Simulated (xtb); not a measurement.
C3H10N, charge +1, quintet, geometry from GFN2-xTB of the parent state (a higher spin typed on purpose: for a closed-shell molecule this is an excited state); GFN1-xTB (xtb).

Input for xtb:
```
$ xtb mol.xyz --gfn 1 --chrg 1 --uhf 4 --json

# file mol.xyz
14

C     -0.39725636    -1.28515272     0.57940966
C      0.09548258     0.13341939     0.36938894
C     -0.99337004     1.06988112    -0.11711552
N      1.19105752     0.10155536    -0.67598328
H     -0.84469694    -1.68443903    -0.32777214
H      0.40505652    -1.94411756     0.90202263
H     -1.15853618    -1.29523998     1.35356128
H      0.54487941     0.51899422     1.28845147
H     -0.61198119     2.07383791    -0.28632852
H     -1.77502768     1.14029938     0.63322578
H     -1.44860097     0.70137169    -1.03339990
H      0.80054989    -0.25809640    -1.55779652
H      1.95847618    -0.51671124    -0.38424334
H      1.56334124     1.04432681    -0.84593620
```

**Question.** Write the output that xtb gives for this input, abridged.

**Answer.** 
```
   ID    Z sym.   atoms
    1    6 C      1-3
    2    7 N      4
    3    1 H      5-14

           -------------------------------------------------
          |                Calculation Setup                |
           -------------------------------------------------

           -------------------------------------------------
          |                 G F N 1 - x T B                 |
           -------------------------------------------------

          ...................................................
          :                      SETUP                      :
          :.................................................:
          :  # basis functions                  36          :
          :  # atomic orbitals                  36          :
          :  # shells                           28          :
          :  # electrons                        26          :
          :  # halogen bonds                     0          :
          :  max. iterations                   250          :
          :  Hamiltonian                  GFN1-xTB          :
          :  restarted?                      false          :
          :  GBSA solvation                  false          :
          :  PC potential                    false          :
          :  electronic temp.          300.0000000     K    :
          :  accuracy                    1.0000000          :
          :  -> integral cutoff          0.2500000E+02      :
          :  -> integral neglect         0.1000000E-07      :
          :  -> SCF convergence          0.1000000E-05 Eh   :
          :  -> wf. convergence          0.2000000E-04 e    :
          :  Broyden damping             0.4000000          :
          :  net charge                          1          :
          :  unpaired electrons                  4          :
          ...................................................

 iter      E             dE          RMSdq      gap      omega  full diag
   1    -13.6687329 -0.136687E+02  0.625E+00    0.31       0.0  T
   2    -13.6358061  0.329268E-01  0.493E+00    0.80       1.0  T
   3    -13.8415986 -0.205792E+00  0.306E+00    0.09       1.0  T
   4    -13.9599306 -0.118332E+00  0.131E+00    0.12       1.0  T
   5    -13.9108085  0.491221E-01  0.113E+00    0.12       1.0  T
   6    -13.9427635 -0.319550E-01  0.993E-01    0.08       1.0  T
   7    -13.9776774 -0.349138E-01  0.475E-01    0.03       1.0  T
   8    -13.9824661 -0.478877E-02  0.227E-01    0.01       1.0  T
   9    -13.9761521  0.631404E-02  0.405E-01    0.02       1.0  T
  10    -13.9810974 -0.494529E-02  0.234E-01    0.03       1.0  T
  11    -13.9833546 -0.225721E-02  0.161E-01    0.02       1.0  T
  12    -13.9832517  0.102891E-03  0.176E-01    0.01       1.0  T
  13    -13.9847529 -0.150117E-02  0.441E-02    0.01       1.0  T
  14    -13.9848414 -0.885258E-04  0.170E-02    0.01       1.6  T
  15    -13.9848551 -0.136726E-04  0.521E-03    0.01       5.1  T
  16    -13.9848559 -0.813462E-06  0.256E-03    0.01      10.4  T
  17    -13.9848562 -0.282345E-06  0.675E-04    0.01      39.6  T
  18    -13.9848562 -0.221961E-07  0.133E-04    0.01     201.4  T
  19    -13.9848562 -0.373273E-09  0.961E-05    0.01     278.1  T

   *** convergence criteria satisfied after 19 iterations ***

         :::::::::::::::::::::::::::::::::::::::::::::::::::::
         ::                     SUMMARY                     ::
         :::::::::::::::::::::::::::::::::::::::::::::::::::::
         :: total energy             -13.789695703424 Eh    ::
         :: gradient norm              0.091200451536 Eh/a0 ::
         :: HOMO-LUMO gap              0.011355592251 eV    ::
         ::.................................................::
         :: SCC energy               -13.984856188815 Eh    ::
         :: -> electrostatic           0.122631249926 Eh    ::
         :: repulsion energy           0.199341833497 Eh    ::
         :: dispersion energy         -0.004181348106 Eh    ::
[...]
        12        1.1087           -0.7287086             -19.8292
        13        1.0001           -0.7213623             -19.6293
        14        0.7796           -0.3430691              -9.3354
        15        0.6619           -0.3425072              -9.3201 (HOMO)
        16        0.5578           -0.3420898              -9.3087 (LUMO)
        17        0.0008           -0.3350360              -9.1168
        18                         -0.2881808              -7.8418
        19                         -0.2767970              -7.5320
        20                         -0.2752626              -7.4903
        21                         -0.2586303              -7.0377
        22                         -0.2552145              -6.9447
        23                         -0.2491920              -6.7809
        24                         -0.2398942              -6.5279
        25                         -0.1514171              -4.1203
        26                         -0.1407458              -3.8299
       ...                                ...                  ...
        36                          0.4078858              11.0991
      -------------------------------------------------------------
                  HL-Gap            0.0004173 Eh            0.0114 eV
             Fermi-level           -0.5362885 Eh          -14.5932 eV

  Mulliken/CM5 charges         n(s)   n(p)   n(d)
     1C     0.07692 -0.06995   1.117  2.806  0.000
     2C     0.18607  0.15511   1.118  2.696  0.000
     3C     0.07693 -0.06995   1.117  2.806  0.000
     4N    -0.13051 -0.73881   1.485  3.646  0.000
     5H     0.05434  0.10914   0.946  0.000  0.000
     6H     0.08677  0.14113   0.913  0.000  0.000
     7H     0.03451  0.08754   0.965  0.000  0.000
     8H     0.10618  0.17251   0.894  0.000  0.000
     9H     0.08677  0.14114   0.913  0.000  0.000
    10H     0.03452  0.08755   0.965  0.000  0.000
    11H     0.05434  0.10914   0.946  0.000  0.000
    12H     0.09541  0.27643   0.905  0.000  0.000
    13H     0.11887  0.29951   0.881  0.000  0.000
    14H     0.11887  0.29951   0.881  0.000  0.000

Wiberg/Mayer (AO) data.
largest (>0.10) Wiberg bond orders for each atom

 ---------------------------------------------------------------------------
     #   Z sym  total        # sym  WBO       # sym  WBO       # sym  WBO
 ---------------------------------------------------------------------------
     1   6 C    3.700 --     2 C    0.987     7 H    0.902     5 H    0.758
                             6 H    0.725     3 C    0.155
     2   6 C    3.842 --     3 C    0.987     1 C    0.987     4 N    0.932
                             8 H    0.725
     3   6 C    3.700 --     2 C    0.987    10 H    0.902    11 H    0.758
                             9 H    0.725     1 C    0.155
     4   7 N    3.559 --     2 C    0.932    14 H    0.857    13 H    0.857
                            12 H    0.835
     5   1 H    1.066 --     1 C    0.758
     6   1 H    1.025 --     1 C    0.725
     7   1 H    1.065 --     1 C    0.902
     8   1 H    1.048 --     2 C    0.725
     9   1 H    1.025 --     3 C    0.725
    10   1 H    1.065 --     3 C    0.902
    11   1 H    1.066 --     3 C    0.758
    12   1 H    1.128 --     4 N    0.835
    13   1 H    1.097 --     4 N    0.857
    14   1 H    1.097 --     4 N    0.857
 ---------------------------------------------------------------------------

Topologies differ in total number of bonds
Writing topology from bond orders to xtbtopo.mol

 dipole moment from electron density (au)
     X       Y       Z
   0.3145   0.1448   0.2202  total (Debye):    1.043

           -------------------------------------------------
          | TOTAL ENERGY              -13.789695703424 Eh   |
          | GRADIENT NORM               0.091200451536 Eh/α |
          | HOMO-LUMO GAP               0.011355592251 eV   |
           -------------------------------------------------

normal termination of xtb
```
